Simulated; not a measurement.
Born–Oppenheimer molecular dynamics of AlFH$_{4}$OSi (8 atoms, charge 0, multiplicity 1). It starts at the highest image of a converged band. Of that band: Neighbouring images differ by up to 2.6 eV, so the band resolves the path poorly. A vibrational analysis at the climbing image gives one clearly imaginary mode, 1240i cm⁻¹, and a faint second one (13i cm⁻¹) that may be numerical noise or a soft torsion: probably a first-order saddle point.

The calculation used an electronic-structure code, RKS B3LYP-D4/6-31G*.

| Quantity | Value |
| --- | --- |
| ensemble | NVE (velocity Verlet) |
| time step | 0.5 fs |
| steps asked | 200 |
| starting velocities drawn for | 100 K |
| seed | 10989 |

Frames 5 fs apart, positions in Å.

Velocities at 35 fs (Å/ps):

```
Al -8.05 6.83 7.64
H 14.81 -12.44 -11.74
F 14.20 -4.38 -5.88
O 0.50 -3.30 -2.48
Si -2.00 -1.64 -1.81
H -16.87 6.94 12.51
H 1.22 1.89 -7.32
H -3.43 1.25 2.61
```

```xyz
8
Properties=species:S:1:pos:R:3 time_fs=35 energy_less_start_eV=-0.496 T=740
Al -0.247 0.377 0.691
H 2.434 0.176 0.370
F 1.765 -0.332 -0.005
O -1.479 -0.488 -0.189
Si -2.723 -1.317 -0.821
H -3.125 -2.387 0.110
H -3.912 -0.450 -1.064
H -2.342 -1.956 -2.141
8
Properties=species:S:1:pos:R:3 time_fs=40 energy_less_start_eV=-0.554 T=814
Al -0.290 0.412 0.730
H 2.549 0.166 0.354
F 1.835 -0.359 -0.039
O -1.470 -0.501 -0.200
Si -2.735 -1.327 -0.832
H -3.215 -2.365 0.164
H -3.902 -0.437 -1.101
H -2.367 -1.947 -2.110
8
Properties=species:S:1:pos:R:3 time_fs=45 energy_less_start_eV=-0.596 T=868
Al -0.339 0.447 0.769
H 2.569 0.125 0.319
F 1.911 -0.386 -0.074
O -1.451 -0.510 -0.205
Si -2.749 -1.336 -0.838
H -3.279 -2.321 0.144
H -3.885 -0.416 -1.140
H -2.377 -1.993 -2.123
8
Properties=species:S:1:pos:R:3 time_fs=50 energy_less_start_eV=-0.584 T=853
Al -0.391 0.480 0.805
H 2.621 0.132 0.325
F 1.984 -0.417 -0.112
O -1.432 -0.517 -0.209
Si -2.760 -1.342 -0.843
H -3.325 -2.311 0.111
H -3.856 -0.387 -1.180
H -2.386 -2.065 -2.118
8
Properties=species:S:1:pos:R:3 time_fs=55 energy_less_start_eV=-0.554 T=814
Al -0.448 0.509 0.837
H 2.637 0.130 0.327
F 2.058 -0.448 -0.150
O -1.420 -0.528 -0.211
Si -2.763 -1.341 -0.848
H -3.365 -2.341 0.119
H -3.819 -0.358 -1.220
H -2.402 -2.112 -2.043
8
Properties=species:S:1:pos:R:3 time_fs=60 energy_less_start_eV=-0.535 T=789
Al -0.507 0.533 0.863
H 2.631 0.108 0.313
F 2.132 -0.477 -0.187
O -1.417 -0.542 -0.211
Si -2.759 -1.335 -0.847
H -3.365 -2.303 0.108
H -3.784 -0.335 -1.257
H -2.386 -2.174 -2.022
8
Properties=species:S:1:pos:R:3 time_fs=65 energy_less_start_eV=-0.515 T=765
Al -0.570 0.551 0.884
H 2.659 0.129 0.337
F 2.203 -0.509 -0.225
O -1.421 -0.554 -0.207
Si -2.747 -1.327 -0.844
H -3.370 -2.235 0.136
H -3.758 -0.327 -1.294
H -2.357 -2.200 -2.015
8
Properties=species:S:1:pos:R:3 time_fs=70 energy_less_start_eV=-0.510 T=758
Al -0.635 0.563 0.898
H 2.646 0.083 0.302
F 2.275 -0.535 -0.259
O -1.425 -0.560 -0.195
Si -2.731 -1.319 -0.843
H -3.405 -2.177 0.211
H -3.737 -0.333 -1.333
H -2.339 -2.167 -1.971
8
Properties=species:S:1:pos:R:3 time_fs=75 energy_less_start_eV=-0.502 T=747
Al -0.701 0.570 0.908
H 2.674 0.088 0.312
F 2.343 -0.564 -0.295
O -1.425 -0.557 -0.175
Si -2.716 -1.311 -0.838
H -3.414 -2.086 0.222
H -3.717 -0.341 -1.373
H -2.302 -2.178 -1.976
8
Properties=species:S:1:pos:R:3 time_fs=80 energy_less_start_eV=-0.456 T=687
Al -0.764 0.577 0.917
H 2.688 0.059 0.292
F 2.411 -0.590 -0.329
O -1.421 -0.549 -0.153
Si -2.706 -1.304 -0.836
H -3.430 -2.037 0.213
H -3.687 -0.340 -1.415
H -2.266 -2.206 -1.960
8
Properties=species:S:1:pos:R:3 time_fs=85 energy_less_start_eV=-0.409 T=627
Al -0.822 0.589 0.931
H 2.710 0.020 0.261
F 2.477 -0.615 -0.361
O -1.420 -0.545 -0.136
Si -2.697 -1.298 -0.837
H -3.473 -2.058 0.219
H -3.639 -0.325 -1.458
H -2.247 -2.220 -1.879
8
Properties=species:S:1:pos:R:3 time_fs=90 energy_less_start_eV=-0.392 T=606
Al -0.873 0.610 0.953
H 2.752 0.021 0.269
F 2.541 -0.642 -0.395
O -1.424 -0.550 -0.129
Si -2.694 -1.296 -0.837
H -3.485 -2.059 0.163
H -3.583 -0.302 -1.502
H -2.207 -2.285 -1.843
```

Of the whole run (100 fs, mean temperature of the second half 710 K): The conserved energy stayed within 0.055 meV per atom of its start (net change -0.0028 meV per atom), so the integration is sound. The kinetic energy rose, since the run started high on the potential surface and went downhill. It ends in pieces (AlH3OSi + FH), so much of that is their flight and rotation, not heat. A run of 0.1 ps of so small a system gives no equilibrium averages. The orbitals stay closed-shell, which can raise the energy where a bond breaks towards radicals; this wasn't checked here.

The run took 11 min on 1 thread of Arm Neoverse V1 (shared host), peak memory 0.16 GiB.
